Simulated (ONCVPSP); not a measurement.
**Pseudopotential generation for calcium: ONCV, PBEsol, fully relativistic.**

ONCVPSP 4.0.1 was run on this input:

```
# ATOM AND REFERENCE CONFIGURATION
# atsym  z   nc   nv     iexc    psfile
  Ca 20.00    4    3  -116133      upf
#
#   n    l    f
    1    0    2.00
    2    0    2.00
    2    1    6.00
    3    0    2.00
    3    1    6.00
    3    2    1.00
    4    0    1.00
#
# PSEUDOPOTENTIAL AND OPTIMIZATION
# lmax
    2
#
#   l,   rc,      ep,       ncon, nbas, qcut
    0    2.80    0.00    3    8    2.50
    1    1.55    0.00    4    7    7.90
    2    2.95    0.00    4    9    5.00
#
# LOCAL POTENTIAL
# lloc, lpopt,  rc(5),   dvloc0
    4    5    1.10    0.00
#
# VANDERBILT-KLEINMAN-BYLANDER PROJECTORs
# l, nproj, debl
    0    2    0.90
    1    2    2.10
    2    1    0.70
#
# MODEL CORE CHARGE
# icmod, fcfact, rcfact
    2    0.40    1.00
#
# LOG DERIVATIVE ANALYSIS
# epsh1, epsh2, depsh
   -2.00    5.00    0.02
#
# OUTPUT GRID
# rlmax, drl
    6.00    0.01
#
# TEST CONFIGURATIONS
# ncnf
    4
# nvcnf
#   n    l    f
    3
    3    1    6.00
    3    2    0.00
    4    0    2.00
#
    3
    3    1    6.00
    3    2    0.00
    4    0    1.00
#
    3
    3    1    6.00
    3    2    0.00
    4    0    0.00
#
    4
    3    1    6.00
    3    2    0.00
    4    0    0.00
    4    1    1.00
#
```

Command:

```bash
oncvpspr.x < Ca.dat > Ca.out
```

Output (shortened: citation, most of the input echo, consistency checks and plot data are left out):

```
ONCVPSP  (Optimized Norm-Conservinng Vanderbilt PSeudopotential)
relativistic version 4.0.1

#   n    l    f        energy (Ha)
    1    0    2.00    -1.4484378D+02
    2    0    2.00    -1.5107138D+01
    2    1    6.00    -1.2149888D+01    -1.2285223D+01
    3    0    2.00    -1.6409845D+00
    3    1    6.00    -9.4341893D-01    -9.5721777D-01
    3    2    1.00    -2.7470929D-02    -2.7873590D-02
    4    0    1.00    -1.2141921D-01

Reference configufation results
  iterations    39
  all-electron total energy (Ha)   -6.79389205D+02

Begin loop to  construct optimized pseudo wave functions
and semi-local pseudopoentials for all angular momenta

   Wellstate for l =  0  n =  5 kap= -1
     eigenvalue =   0.7786
     asymptotic potential =   1.2786
     half-point radius =  4.6718

Calculating optimized projector #   1

 for l=   0

    Fraction of norm inside rc  0.171007
    Optimizing pswf for qcut=   2.51 a_B^-1,  ecut=   3.14 Ha
    Residual kinetic energy error=  1.06D-05 Ha

    Energy error per electron        Cutoff
         Ha          eV             Ha
         0.01000     0.27211        0.86
         0.00100     0.02721        1.82
         0.00010     0.00272        2.50
         0.00001     0.00027        3.21

Calculating optimized projector #   2

 for l=   0

    Fraction of norm inside rc  0.305900
    Optimizing pswf for qcut=   2.51 a_B^-1,  ecut=   3.14 Ha
    Residual kinetic energy error=  2.80D-03 Ha

    Energy error per electron        Cutoff
         Ha          eV             Ha
         0.01000     0.27211        2.61
         0.00100     0.02721       11.09
         0.00010     0.00272       35.16
         0.00001     0.00027       70.38

   Wellstate for l =  1  n =  5 kap= -2
     eigenvalue =   1.1566
     asymptotic potential =   1.6566
     half-point radius =  4.3815

Calculating optimized projector #   1

 for l=   1

    Fraction of norm inside rc  0.732996
    Optimizing pswf for qcut=   7.90 a_B^-1,  ecut=  31.22 Ha
    Residual kinetic energy error=  8.56D-07 Ha

    Energy error per electron        Cutoff
         Ha          eV             Ha
         0.01000     0.27211       10.57
         0.00100     0.02721       13.99
         0.00010     0.00272       16.71
         0.00001     0.00027       22.96

Calculating optimized projector #   2

 for l=   1

    Fraction of norm inside rc  0.066400
    Optimizing pswf for qcut=   7.90 a_B^-1,  ecut=  31.22 Ha
    Residual kinetic energy error=  2.36D-06 Ha

    Energy error per electron        Cutoff
         Ha          eV             Ha
         0.01000     0.27211        9.58
         0.00100     0.02721       13.18
         0.00010     0.00272       16.29
         0.00001     0.00027       26.33

   Wellstate for l =  1  n =  5 kap=  1
     eigenvalue =   1.1428

Calculating optimized projector #   1

 for l=   1

    Fraction of norm inside rc  0.738383
    Optimizing pswf for qcut=   7.90 a_B^-1,  ecut=  31.22 Ha
    Residual kinetic energy error=  7.62D-07 Ha

    Energy error per electron        Cutoff
         Ha          eV             Ha
         0.01000     0.27211       10.75
         0.00100     0.02721       14.26
         0.00010     0.00272       17.02
         0.00001     0.00027       20.74

Calculating optimized projector #   2

 for l=   1

    Fraction of norm inside rc  0.066236
    Optimizing pswf for qcut=   7.90 a_B^-1,  ecut=  31.22 Ha
    Residual kinetic energy error=  2.25D-06 Ha

    Energy error per electron        Cutoff
         Ha          eV             Ha
         0.01000     0.27211        9.71
         0.00100     0.02721       13.37
         0.00010     0.00272       16.44
         0.00001     0.00027       25.85

Calculating optimized projector #   1

 for l=   2

    Fraction of norm inside rc  0.540585
    Optimizing pswf for qcut=   5.00 a_B^-1,  ecut=  12.52 Ha
    Residual kinetic energy error=  7.98D-05 Ha

    Energy error per electron        Cutoff
         Ha          eV             Ha
         0.01000     0.27211        7.26
         0.00100     0.02721        9.29
         0.00010     0.00272       12.17

Calculating optimized projector #   1

 for l=   2

    Fraction of norm inside rc  0.544302
    Optimizing pswf for qcut=   5.00 a_B^-1,  ecut=  12.52 Ha
    Residual kinetic energy error=  7.97D-05 Ha

    Energy error per electron        Cutoff
         Ha          eV             Ha
         0.01000     0.27211        7.30
         0.00100     0.02721        9.33
         0.00010     0.00272       12.18

Construct Vanderbilt / Kleinmman-Bylander projectors

B matrix Hermiticity error, ll=  0  kap= -1
   1   2    2.3773D-05

  Orthonormal projector coefficients  3.9609E+00  4.8368E-01

B matrix Hermiticity error, ll=  1  kap= -2
   1   2   -1.3959D-04

  Orthonormal projector coefficients  4.3532E+00  7.1525E-01

B matrix Hermiticity error, ll=  1  kap=  1
   1   2   -1.4090D-04

  Orthonormal projector coefficients  4.2977E+00  7.0771E-01

 Orthonormal scalar projector coefficients, l =  1
  4.3347E+00  7.1277E-01  1.8809E-05  3.8207E-07

 Orthonormal spin-orbit projector coefficients, l =  1
  4.6559E-02 -9.2515E-03  4.8101E-03 -4.2867E-05

 Orthonormal scalar projector coefficients, l =  2
 -2.0778E+00 -2.9901E-05

 Orthonormal spin-orbit projector coefficients, l =  2
 -7.7324E-03  5.3565E-03

Model core correction analysis
  based on d2Exc/dn_idn_j

d2excae - all-electron derivatives

   -2.516554D-02   -1.016453D-02   -2.199278D-03
   -1.016455D-02   -1.441883D-02   -1.698441D-02
   -2.198713D-03   -1.697210D-02   -2.992745D-02

d2excps - pseudofunction derivatives with no core correction

   -4.265966D-02   -1.465114D-02   -2.564305D-03
   -1.465127D-02   -2.072712D-02   -2.063450D-02
   -2.563119D-03   -2.061302D-02   -3.501004D-02

rms 2nd derivative error    6.982339E-03

amplitude prefactor, scale prefactor
    1.1395    2.3752

d2excps - pseudofunction derivatives with core correction

   -3.394669D-02   -1.298351D-02   -2.499832D-03
   -1.298346D-02   -1.997503D-02   -2.052783D-02
   -2.498676D-03   -2.050620D-02   -3.494102D-02

rms 2nd derivative error    4.399936E-03

Pseudoatom total energy  -22.176829

Diagnostic tests using Vanderbilt-Kleinman-Bylander pseudopotentials
  relativistic with J = L +/- 1/2 projectors

   l  kap   rcore       rmatch      e in        delta e    norm test   slope test

   0  -1   2.8081127   2.8933730  -0.1214192  -0.0000056   0.9999481   1.0001001
   0  -1   2.8081127   2.8933730   0.7785808   0.0001476   1.0001156   1.0001156

   1  -2   1.5531537   1.6003108  -0.9434189  -0.0000075   1.0000678   1.0000898
   1   1   1.5531537   1.6003108  -0.9572178  -0.0000010   1.0000719   1.0000751
   1  -2   1.5531537   1.6003108   1.1565811   0.0000132   1.0002142   1.0002142
   1   1   1.5531537   1.6003108   1.1538030   0.0000147   1.0002134   1.0002134

   2  -3   2.9634415   3.0534180  -0.0274709  -0.0000000   1.0000147   1.0000042
   2   2   2.9634415   3.0534180  -0.0278736   0.0000005   1.0000160   0.9999865

Diagnostic tests using Vanderbilt-Kleinman-Bylander pseudopotentials
  relativistic with scalar and spin-orbit non-local projectors

   l  kap   rcore       rmatch      e in        delta e    norm test   slope test

   0  -1   2.8081127   2.8933730  -0.1214192  -0.0000056   0.9999481   1.0001001
   0  -1   2.8081127   2.8933730   0.7785808   0.0001476   1.0001156   1.0001156

   1  -2   1.5531537   1.6003108  -0.9434189  -0.0000078   1.0000683   1.0000899
   1   1   1.5531537   1.6003108  -0.9572178  -0.0000083   1.0000713   1.0000664
   1  -2   1.5531537   1.6003108   1.1565811   0.0000123   1.0002137   1.0002137
   1   1   1.5531537   1.6003108   1.1538030   0.0000139   1.0002125   1.0002125

   2  -3   2.9634415   3.0534180  -0.0274709   0.0000003   1.0000149   1.0000141
   2   2   2.9634415   3.0534180  -0.0278736   0.0000008   1.0000162   0.9999965

Ghost test for J = L + 1/2

 Testing for bound ghosts
   n   l    E NL Schr. Eq   E Basis Diag.   E Cutoff

       0                       -3.405807     32.92  WARNING - GHOST(-)
   1   0       -0.121425       -0.113917     32.92

   2   1       -0.943426       -0.942976     92.20

   3   2       -0.027471       -0.022913     39.15

 Testing for highly-localized positive-energy ghosts
       l    <radius>/rc     E Basis Diag.   E Cutoff

Ghost test for J = L - 1/2

 Testing for bound ghosts
   n   l    E NL Schr. Eq   E Basis Diag.   E Cutoff

       0                       -3.405807     32.92  WARNING - GHOST(-)
   1   0       -0.121425       -0.113917     32.92

   2   1       -0.957219       -0.956799     92.20

   3   2       -0.027873       -0.023394     39.15

 Testing for highly-localized positive-energy ghosts
       l    <radius>/rc     E Basis Diag.   E Cutoff

Test configuration 0

   n   l kap    f        eae           eps        diff
   1   0  -1  2.0000 -144.84377947
   2   0  -1  2.0000  -15.10713787
   2   1  -2  4.0000  -12.14988760
   2   1   1  2.0000  -12.28522313
   3   0  -1  2.0000   -1.64098447
   3   1  -2  4.0000   -0.94341893   -0.94342647   -7.54E-06
   3   1   1  2.0000   -0.95721777   -0.95721874   -9.68E-07
   3   2  -3  0.6000   -0.02747093   -0.02747095   -2.48E-08
   3   2   2  0.4000   -0.02787359   -0.02787308    5.06E-07
   4   0  -1  1.0000   -0.12141921   -0.12142478   -5.57E-06

    Total energies and differences
      AE_ref= -6.79389205E+02  AE_tst= -6.79389205E+02  dif=  0.00E+00
      PS_ref= -2.21768287E+01  PS_tst= -2.21768287E+01  dif=  0.00E+00
      PSP excitation error=  0.00E+00

Test configuration 1

   n   l kap    f        eae           eps        diff
   1   0  -1  2.0000 -144.92049612
   2   0  -1  2.0000  -15.20270037
   2   1  -2  4.0000  -12.24371728
   2   1   1  2.0000  -12.37895075
   3   0  -1  2.0000   -1.72547000
   3   1  -2  4.0000   -1.02229044   -1.01847948    3.81E-03
   3   1   1  2.0000   -1.03642924   -1.03255525    3.87E-03
   3   2  -3  0.0000   -0.07169019   -0.07169019    0.00E+00
   3   2   2  0.0000   -0.07231399   -0.07231399    0.00E+00
   4   0  -1  2.0000   -0.13834942   -0.13779014    5.59E-04

    Total energies and differences
      AE_ref= -6.79389205E+02  AE_tst= -6.79472825E+02  dif= -8.36E-02
      PS_ref= -2.21768287E+01  PS_tst= -2.22620514E+01  dif= -8.52E-02
      PSP excitation error=  1.60E-03

Test configuration 2

   n   l kap    f        eae           eps        diff
   1   0  -1  2.0000 -145.17940991
   2   0  -1  2.0000  -15.46039721
   2   1  -2  4.0000  -12.50150634
   2   1   1  2.0000  -12.63674916
   3   0  -1  2.0000   -1.97955759
   3   1  -2  4.0000   -1.27524366   -1.26750597    7.74E-03
   3   1   1  2.0000   -1.28945341   -1.28162256    7.83E-03
   3   2  -3  0.0000   -0.30623731   -0.30623731    0.00E+00
   3   2   2  0.0000   -0.30699709   -0.30699709    0.00E+00
   4   0  -1  1.0000   -0.32862964   -0.32729364    1.34E-03

    Total energies and differences
      AE_ref= -6.79389205E+02  AE_tst= -6.79241109E+02  dif=  1.48E-01
      PS_ref= -2.21768287E+01  PS_tst= -2.20312464E+01  dif=  1.46E-01
      PSP excitation error=  2.51E-03

Test configuration 3

psatom_r: WARNING lschvkbb convergence error n,l,kap,iter=   3   2  -3

ea(ii),et,emin,emax -2.747095E-02 -3.021805E-02 -3.021805E-02 -3.021805E-02

psatom_r: WARNING lschvkbb convergence error n,l,kap,iter=   2   1  -2

ea(ii),et,emin,emax -9.499555E-01 -8.549600E-01 -8.549600E-01 -8.549600E-01

psatom_r: WARNING lschvkbb convergence error n,l,kap,iter=   3   2  -3

ea(ii),et,emin,emax -2.747095E-02 -2.472386E-02 -2.472386E-02 -2.472386E-02

psatom_r: WARNING lschvkbb convergence error n,l,kap,iter=   1   0  -1

ea(ii),et,emin,emax -1.254229E-01 -1.128806E-01 -1.128806E-01 -1.128806E-01
run_config_r: WARNING for fully non-local PS atom,
 WARNING no output for configuration 4

Test configuration 4

psatom_r: WARNING lschvkbb convergence error n,l,kap,iter=   3   2  -3

ea(ii),et,emin,emax -2.747095E-02 -3.021805E-02 -3.021805E-02 -3.021805E-02

psatom_r: WARNING lschvkbb convergence error n,l,kap,iter=   2   1  -2

ea(ii),et,emin,emax -9.499555E-01 -8.549600E-01 -8.549600E-01 -8.549600E-01

psatom_r: WARNING lschvkbb convergence error n,l,kap,iter=   3   2  -3

ea(ii),et,emin,emax -2.747095E-02 -2.472386E-02 -2.472386E-02 -2.472386E-02

psatom_r: WARNING lschvkbb convergence error n,l,kap,iter=   1   0  -1

ea(ii),et,emin,emax -1.254229E-01 -1.128806E-01 -1.128806E-01 -1.128806E-01
run_config_r: WARNING for fully non-local PS atom,
 WARNING no output for configuration 5
```

Note: ghosts flagged at negative energy: s at -92.7 eV; no localised positive-energy state flagged. A true bound ghost makes a file unfit for plane-wave use.

The run took about 3.8 s on one core of a shared server CPU.
